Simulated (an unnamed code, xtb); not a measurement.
One start, two levels: C2H6Ge2, drawn as [GeH2]=[C]1[CH2][GeH2]1.

```xyz
10

Ge     0.0339     1.3325    -1.6856
Ge    -0.2176    -0.2799     1.5382
C      0.7670    -1.1549     0.1210
C      0.2021     0.1334    -0.2919
H     -0.8698     2.6066    -1.1191
H     -0.8506     0.7866    -2.9058
H     -1.7056    -0.6359     1.7707
H      0.5315     0.5708     2.5637
H      1.8568    -1.2934     0.2776
H      0.2522    -2.0657    -0.2688
```
Charge 0, spin multiplicity 1.

With GFN2-xTB as run in xtb the first stationary point (minimum) lies 32.1 kcal/mol below the start; it rearranges (lost Ge2–C3); point group C1.

**Question.** What does B3LYP (VWN5)-D3(BJ)/def2-TZVP, restricted in the unnamed code give from the same start?

**Answer.** A different structure: the first stationary point (minimum) lies 19.3 kcal/mol below the start; the intended bonds are there; point group Cs.
Distances (Å): Ge1–C4 1.769, Ge1–H5 1.527, Ge1–H6 1.535, Ge2–C3 1.973, Ge2–C4 1.914, Ge2–H7 1.527, Ge2–H8 1.527, C3–C4 1.499, C3–H9 1.088, C3–H10 1.088; angles (°): C4–Ge1–H5 120.6, C4–Ge1–H6 124.2, H5–Ge1–H6 115.2, C3–Ge2–C4 45.3, C3–Ge2–H7 118.9, C3–Ge2–H8 118.9, C4–Ge2–H7 119.2, C4–Ge2–H8 119.2, H7–Ge2–H8 116.5, Ge2–C3–C4 65.3, Ge2–C3–H9 117.9, Ge2–C3–H10 118.1, C4–C3–H9 117.8, C4–C3–H10 117.9 (the first ones only). GFN2-xTB: The multiplicity was held at 1; other spin states were not compared, and one may lie lower.
B3LYP (VWN5)-D3(BJ): Another start of this set ends 46.2 kcal/mol lower at this level (bonds 1 C–C, 2 C–Ge, 3 C–H, 1 Ge–Ge, 3 Ge–H; C1). Bonds are judged by distance (1.2 times the sum of covalent radii, 1.32 for bridging hydrogen, 1.5 where pieces are held stiffly; atoms across a flat four-ring of two O, N, S or halogen bridges, and doubly bridged s-block atoms, are not joined).
